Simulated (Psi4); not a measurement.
H4Al2Br2, singlet, at a GFN2-xTB geometry (such geometries of metal compounds can be far from the true shape), atoms displaced at random by about 0.08 Å a coordinate; R2SCAN/STO-3G, gradient run with Psi4.

The Psi4 input:
```
memory 2 GB

molecule {
0 1
Al    1.51564137    0.02395549   -0.09059399
Al   -1.59956013   -0.03493011   -0.13868732
Br   -0.01336073    1.85083712   -0.02446835
H     2.38072660   -0.03184692    1.37263966
H     2.27846368    0.01950506   -1.42496587
Br   -0.10588664   -1.80975945    0.00033307
H    -2.29930306    0.02705751    1.30328056
H    -2.25187576    0.01765733   -1.46011619
symmetry c1
no_reorient
no_com
}

set {
  basis sto-3g
}

gradient('r2scan')
print_variables()
```

### Question
Predict the main parts of the log of this Psi4 run.

### Answer

```
gradient() will perform analytic gradient computation.

   => Loading Basis Set <=

    Name: STO-3G
    Role: ORBITAL
    Keyword: BASIS

         ---------------------------------------------------------
                                   SCF
               by Justin Turney, Rob Parrish, Andy Simmonett
                          and Daniel G. A. Smith
                              RKS Reference
         ---------------------------------------------------------

  ==> Geometry <==

    Molecular point group: c1
    Full point group: C1

    Geometry (in Angstrom), charge = 0, multiplicity = 1:

       Center              X                  Y                   Z               Mass
    ------------   -----------------  -----------------  -----------------  -----------------
         AL           1.515641370000     0.023955490000    -0.090593990000    26.981538530000
         AL          -1.599560130000    -0.034930110000    -0.138687320000    26.981538530000
         BR          -0.013360730000     1.850837120000    -0.024468350000    78.918337600000
         H            2.380726600000    -0.031846920000     1.372639660000     1.007825032230
         H            2.278463680000     0.019505060000    -1.424965870000     1.007825032230
         BR          -0.105886640000    -1.809759450000     0.000333070000    78.918337600000
         H           -2.299303060000     0.027057510000     1.303280560000     1.007825032230
         H           -2.251875760000     0.017657330000    -1.460116190000     1.007825032230

  Running in c1 symmetry.

  Rotational constants: A =      0.10456  B =      0.03133  C =      0.02471 [cm^-1]
  Rotational constants: A =   3134.57785  B =    939.27891  C =    740.76052 [MHz]
  Nuclear repulsion =  676.803994075955302

  Charge       = 0
  Multiplicity = 1
  Electrons    = 100
  Nalpha       = 50
  Nbeta        = 50

  ==> Algorithm <==

  SCF Algorithm Type is DF.
  DIIS enabled.
  MOM disabled.
  Fractional occupation disabled.
  Guess Type is SAD.
  Energy threshold   = 1.00e-08
  Density threshold  = 1.00e-08
  Integral threshold = 1.00e-12

  ==> Primary Basis <==

  Basis Set: STO-3G
    Blend: STO-3G
    Number of shells: 30
    Number of basis functions: 58
    Number of Cartesian functions: 60
    Spherical Harmonics?: true
    Max angular momentum: 2

  ==> DFT Potential <==

   => LibXC <=

    Version 7.1.2
    S. Lehtola, C. Steigemann, M. J. T. Oliveira, and M. A. L. Marques,  SoftwareX 7, 1–5 (2018) (10.1016/j.softx.2017.11.002)

   => Composite Functional: R2SCAN <=

    r2SCAN Meta-GGA XC Functional  (0.1021/acs.jpclett.0c02405)
    J. W. Furness, A. D. Kaplan, J. Ning, J. P. Perdew, J. Sun  J. Phys. Chem. Lett.  11, 8208–8215, 2020

    Deriv               =              1
    GGA                 =           TRUE
    Meta                =           TRUE

    Exchange Hybrid     =          FALSE
    MP2 Hybrid          =          FALSE

   => Exchange Functionals <=

    1.0000   XC_MGGA_X_R2SCAN

   => Correlation Functionals <=

    1.0000   XC_MGGA_C_R2SCAN

   => LibXC Density Thresholds  <==

    XC_MGGA_C_R2SCAN:  1.00E-15
    XC_MGGA_X_R2SCAN:  1.00E-11

   => Molecular Quadrature <=

    Radial Scheme          =       TREUTLER
    Pruning Scheme         =           NONE
    Nuclear Scheme         =       TREUTLER

    Blocking Scheme        =         OCTREE
    BS radius alpha        =              1
    Pruning alpha          =              1
    Radial Points          =             75
    Spherical Points       =            302
    Total Points           =         166243
    Total Blocks           =           1323
    Max Points             =            256
    Max Functions          =             47
    Weights Tolerance      =       1.00E-15

   => Loading Basis Set <=

    Name: (STO-3G AUX)
    Role: JKFIT
    Keyword: DF_BASIS_SCF

  ==> Integral Setup <==

  SCF_SUBTYPE=INCORE selected. In-core MEM_DF algorithm will be used.
  Using in-core AOs.

[...]
  @DF-RKS Final Energy: -5573.72452208061532
    Total Energy =                      -5573.7245220806153156
[...]
         AL           1.515641370000     0.023955490000    -0.090593990000    26.981538530000
         AL          -1.599560130000    -0.034930110000    -0.138687320000    26.981538530000
         BR          -0.013360730000     1.850837120000    -0.024468350000    78.918337600000
         H            2.380726600000    -0.031846920000     1.372639660000     1.007825032230
         H            2.278463680000     0.019505060000    -1.424965870000     1.007825032230
         BR          -0.105886640000    -1.809759450000     0.000333070000    78.918337600000
         H           -2.299303060000     0.027057510000     1.303280560000     1.007825032230
         H           -2.251875760000     0.017657330000    -1.460116190000     1.007825032230

  Nuclear repulsion =  676.803994075955302

  ==> Basis Set <==

  Basis Set: STO-3G
    Blend: STO-3G
    Number of shells: 30
    Number of basis functions: 58
    Number of Cartesian functions: 60
    Spherical Harmonics?: true
    Max angular momentum: 2

  ==> DFJKGrad: Density-Fitted SCF Gradients <==

    Gradient:                    1
    J tasked:                  Yes
    K tasked:                   No
    wK tasked:                  No
    Integrals threads:           1
    Schwarz Cutoff:          1E-12
    Fitting Condition:       1E-10

   => Auxiliary Basis Set <=

  Basis Set: (STO-3G AUX)
    Blend: DEF2-UNIVERSAL-JKFIT
    Number of shells: 220
    Number of basis functions: 860
    Number of Cartesian functions: 1132
    Spherical Harmonics?: true
    Max angular momentum: 5

  ==> DFT Potential <==

   => LibXC <=

    Version 7.1.2
    S. Lehtola, C. Steigemann, M. J. T. Oliveira, and M. A. L. Marques,  SoftwareX 7, 1–5 (2018) (10.1016/j.softx.2017.11.002)

   => Composite Functional: R2SCAN <=

    r2SCAN Meta-GGA XC Functional  (0.1021/acs.jpclett.0c02405)
    J. W. Furness, A. D. Kaplan, J. Ning, J. P. Perdew, J. Sun  J. Phys. Chem. Lett.  11, 8208–8215, 2020

    Deriv               =              1
    GGA                 =           TRUE
    Meta                =           TRUE

    Exchange Hybrid     =          FALSE
    MP2 Hybrid          =          FALSE

   => Exchange Functionals <=

    1.0000   XC_MGGA_X_R2SCAN

   => Correlation Functionals <=

    1.0000   XC_MGGA_C_R2SCAN

   => LibXC Density Thresholds  <==

    XC_MGGA_C_R2SCAN:  1.00E-15
    XC_MGGA_X_R2SCAN:  1.00E-11

   => Molecular Quadrature <=

    Radial Scheme          =       TREUTLER
    Pruning Scheme         =           NONE
    Nuclear Scheme         =       TREUTLER

    Blocking Scheme        =         OCTREE
    BS radius alpha        =              1
    Pruning alpha          =              1
    Radial Points          =             75
    Spherical Points       =            302
    Total Points           =         166243
    Total Blocks           =           1323
    Max Points             =            256
    Max Functions          =             47
    Weights Tolerance      =       1.00E-15

  -Total Gradient:
     Atom            X                  Y                   Z
    ------   -----------------  -----------------  -----------------
       1       -0.045043495737     0.004612748262    -0.045033794789
       2        0.020046602558    -0.019641847404    -0.051745910114
       3        0.005084531938     0.024876357015     0.003850796087
       4        0.035421364372    -0.001985534349     0.052465890736
       5        0.014312442582     0.001429930444    -0.011376714479
       6       -0.016565698615    -0.010834835320     0.004636179588
       7       -0.014942470289     0.001418313678     0.036952023230
       8        0.001804722745     0.000307876703     0.009037915165

  Variable Map:
  ----------------------------------------------------------------------------
[...]
  Array Variable Map:
  ----------------------------------------------------------------------------
[...]
[...]
```
